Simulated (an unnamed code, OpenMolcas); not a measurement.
**From OpenMolcas to the unnamed code**

This OpenMolcas 26.06 job computes C3H3BN2 (SMILES CB(C#N)C#N):

run.input:
```
>>> EXPORT MOLCAS_PRINT=2

&GATEWAY
 BasLib = $CurrDir
 Coord
 9
 angstrom
 C       -0.394000      -0.580900       0.985200
 B        0.161500       0.158400      -0.251000
 C        0.828000      -0.599000      -1.404100
 N        1.327400      -1.198500      -2.252300
 C        0.022200       1.676300      -0.406500
 N       -0.094800       2.819700      -0.490600
 H       -1.433900      -0.843700       0.730200
 H        0.116700      -1.521300       1.194100
 H       -0.444700       0.042800       1.878000
 Basis = def2-SVP
 Group = NoSym

&SEWARD

&SCF
 Thresholds = 1e-10 1e-07 1e-07 1e-05
 PrOrbitals = 1 2

&MBPT2
 Frozen = 6
```

```bash
$ export MOLCAS_MEM=1860
$ pymolcas run.input > run.log
```

(Basis files named in the input come from the Basis Set Exchange and aren't shown.)

Geometry: relaxed at PBE0-D4/def2-TZVP.

It gives a total energy of -249.515461 Eh.

Q: Translate the job to the unnamed code as an input file of the program's own, asking for the gradient.

A: One way, which was run:

input.yaml:
```yaml
crystal:
  periodic: [false, false, false]
  atoms:
    - symbol: C
      position_ang: [-0.394000, -0.580900, 0.985200]
    - symbol: B
      position_ang: [0.161500, 0.158400, -0.251000]
    - symbol: C
      position_ang: [0.828000, -0.599000, -1.404100]
    - symbol: N
      position_ang: [1.327400, -1.198500, -2.252300]
    - symbol: C
      position_ang: [0.022200, 1.676300, -0.406500]
    - symbol: N
      position_ang: [-0.094800, 2.819700, -0.490600]
    - symbol: H
      position_ang: [-1.433900, -0.843700, 0.730200]
    - symbol: H
      position_ang: [0.116700, -1.521300, 1.194100]
    - symbol: H
      position_ang: [-0.444700, 0.042800, 1.878000]
basis:
  gaussian:
    orbitals: def2-SVP
correlation:
  method: mp2
  frozen_orbitals: {B: 1, C: 1, H: 0, "N": 1}
accuracy: high
output:
  forces: true
  orbitals: {seedname: orbitals}
```

```bash
$ dft run input.yaml --threads 1 --pin off --max-ram 2610MiB --events-out events.jsonl --progress --plain --runs-dir runs
```

Its energy is -249.515461 Eh, the same as the first but for the last digit, at most.

Wall-clock with 9 atoms in the input: unnamed code, 13 s on one thread of Arm Neoverse V1. Time covers all that its run computed. The hosts were shared with other jobs. The unnamed code was a development build.
